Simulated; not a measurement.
Values are calculated unless marked as measured or tabulated.
Species: the berkelium ion Bk91+. Configuration: [He] 2s2 2p2 (the NIST ground configuration). Level of theory: Dirac Kohn-Sham, PBE, spin-unpolarised, spherical densities, point nucleus; open shells are shared between the two j in proportion to 2j + 1 (a radial shooting solver on a logarithmic mesh with Libxc functionals).

Unscreened Slater integrals over Kohn-Sham orbitals (hartree). Large and small components are both included. Empty in this configuration: 3s1/2.

| integral | value |
|---|---|
| F0(2p3/2,2p3/2) | 17.980 |
| F2(2p3/2,2p3/2) | 8.5577 |
| F0(2p3/2,2p1/2) | 19.871 |
| G2(2p3/2,2p1/2) | 7.9696 |
| F0(2p3/2,2s1/2) | 17.844 |
| G1(2p3/2,2s1/2) | 10.076 |
| F0(2p3/2,1s1/2) | 24.516 |
| G1(2p3/2,1s1/2) | 3.8921 |
| F0(2p3/2,3s1/2) | 9.5475 |
| G1(2p3/2,3s1/2) | 1.0213 |
| F0(2p1/2,2p1/2) | 22.807 |
| F0(2p1/2,2s1/2) | 19.807 |
| G1(2p1/2,2s1/2) | 9.4811 |
| F0(2p1/2,1s1/2) | 32.241 |
| G1(2p1/2,1s1/2) | 4.9571 |
| F0(2p1/2,3s1/2) | 10.006 |
| G1(2p1/2,3s1/2) | 1.0473 |
| F0(2s1/2,2s1/2) | 18.066 |
| F0(2s1/2,1s1/2) | 26.804 |
| G0(2s1/2,1s1/2) | 3.7786 |
| F0(2s1/2,3s1/2) | 9.6111 |
| G0(2s1/2,3s1/2) | 1.0256 |
| F0(1s1/2,1s1/2) | 76.993 |
| F0(1s1/2,3s1/2) | 11.835 |
| G0(1s1/2,3s1/2) | 0.93733 |
| F0(3s1/2,3s1/2) | 7.3788 |

Cost: the run behind this took 0.04 s of wall time on one thread (processor not recorded).
